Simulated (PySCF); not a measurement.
Molfile (atoms numbered from 1):
```
C2H10AsGaO
     RDKit          3D

 15 14  0  0  0  0  0  0  0  0999 V2000
    1.5582   -0.1964   -1.1395 C   0  0  0  0  0  0  0  0  0  0  0  0
    1.5899    0.5923    0.1576 C   0  0  0  0  0  0  0  0  0  0  0  0
    0.6237    0.2481    1.0982 O   0  0  0  0  0  0  0  0  0  0  0  0
   -0.4514   -1.2040    1.2712 Ga  0  0  0  0  0  4  0  0  0  0  0  0
   -2.3782    0.3719    0.1187 As  0  0  0  0  0  4  0  0  0  0  0  0
    0.5844   -0.0985   -1.6472 H   0  0  0  0  0  0  0  0  0  0  0  0
    2.3341    0.1674   -1.8314 H   0  0  0  0  0  0  0  0  0  0  0  0
    1.7374   -1.2690   -0.9663 H   0  0  0  0  0  0  0  0  0  0  0  0
    2.5991    0.4898    0.6066 H   0  0  0  0  0  0  0  0  0  0  0  0
    1.4805    1.6698   -0.0806 H   0  0  0  0  0  0  0  0  0  0  0  0
   -0.3434   -2.3869    0.2456 H   0  0  0  0  0  0  0  0  0  0  0  0
   -1.0632   -1.2733    2.7100 H   0  0  0  0  0  0  0  0  0  0  0  0
   -1.9539    0.9545   -1.2116 H   0  0  0  0  0  0  0  0  0  0  0  0
   -3.8561    0.2555   -0.2102 H   0  0  0  0  0  0  0  0  0  0  0  0
   -2.4655    1.6877    0.8562 H   0  0  0  0  0  0  0  0  0  0  0  0
  1  2  1  0
  2  3  1  0
  3  4  1  0
  4  5  1  0
  1  6  1  0
  1  7  1  0
  1  8  1  0
  2  9  1  0
  2 10  1  0
  4 11  1  0
  4 12  1  0
  5 13  1  0
  5 14  1  0
  5 15  1  0
M  CHG  2   4  -1   5   1
M  END
```

Geometry: PBE0-D3(BJ)/def2-SVP; GIAO shifts from PySCF 2.14.0 with density-fitted response routines, gas phase, non-relativistic, averaged over equivalent atoms.

At CAM-B3LYP/pcSseg-1 (183 basis functions, 28 s wall time on 1 thread of an x86-64 server CPU, shared host):
| atoms | δ (ppm) |
| --- | --- |
| C2 | 64.9 |
| C1 | 22.3 |
| O3 | 73.7 |
| Ga4 | 220.2 |
| As5 | 103.2 |
| H11/H12 | 4.94 |
| H9/H10 | 4.02 |
| H13/H14/H15 | 3.29 |
| H6/H7/H8 | 1.29 |

δ = σ(ref) − σ, references computed at the same level: $^{13}$C (182.45 ppm), $^{1}$H (31.33 ppm) vs TMS; $^{17}$O (338.55 ppm) vs H2O; GaH4- for $^{71}$Ga (1706.11 ppm); $^{75}$As (1883.26 ppm) against AsH3.

Task: What do these become at PBE0/pcSseg-1?

Result: 
```tsv
atoms	δ at PBE0/pcSseg-1	change
C2	64.8	-0.1
C1	22.3	+0.0
O3	77.6	+3.9
Ga4	210.3	-9.9
As5	106.6	+3.4
H11/H12	4.99	+0.05
H9/H10	4.04	+0.02
H13/H14/H15	3.37	+0.08
H6/H7/H8	1.28	-0.01
```

Scale: $^{13}$C (184.41 ppm), $^{1}$H (31.27 ppm) against TMS; H2O for $^{17}$O (334.56 ppm); $^{71}$Ga (1710.18 ppm) against GaH4-; $^{75}$As (1910.42 ppm) against AsH3 (reference shieldings calculated alike).

The largest change is at Ga4 (Ga bonded to As, O, 2 H). Cost: 183 basis functions, 24 s wall time on 1 thread of an x86-64 server CPU, shared host.

Relativistic effects, spin–orbit coupling among them, are left out; they matter for As, Ga and for the light atoms bonded to it. Experimental scales use liquid or dissolved standards, which lie at an offset from isolated H2O (liquid H2O: subtract about 36 ppm).
